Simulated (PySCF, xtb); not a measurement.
Ligands exchanged one at a time, B Br-OH. Isolated molecules, 0 K electronic values unless said otherwise. One relaxed conformer stands for each flexible species; it need not be the lowest. In the species with two OH groups, both O–H bonds point away from Br, so their hydrogens crowd each other. This strained conformer raises its redistribution energy, whose sign therefore need not hold for the lowest conformer. Strings in code marks are SMILES.

Quantity: redistribution energy (mixed species minus the weighted end members), in kcal/mol.

Level 1: PBE-D3(BJ)/def2-TZVP // PBE0-D3(BJ)/def2-TZVP (PySCF)
Level 2: PBE/6-31G* // PBE0-D3(BJ)/def2-TZVP (PySCF)
Level 3: frozen-core MP2/6-31G* // PBE0-D3(BJ)/def2-TZVP (PySCF)
Level 4: GFN2-xTB (xtb)

| species | level 2 | level 3 | level 4 |
|---|---|---|---|
| 1 of 3 Br replaced by OH: `BrB(O)Br` (H–O–B–Br torsion 0°) | -2.82 | -1.77 | -6.48 |
| 2 of 3 Br replaced by OH: `OB(O)Br` (H–O–B–Br torsion -180°, Br–B–O–H torsion 180°) | 2.32 | 3.49 | -4.98 |

Q: What does level 1 give for each?

A: 
- 1 of 3 Br replaced by OH: `BrB(O)Br` (H–O–B–Br torsion 0°): -1.90
- 2 of 3 Br replaced by OH: `OB(O)Br` (H–O–B–Br torsion -180°, Br–B–O–H torsion 180°): 2.81
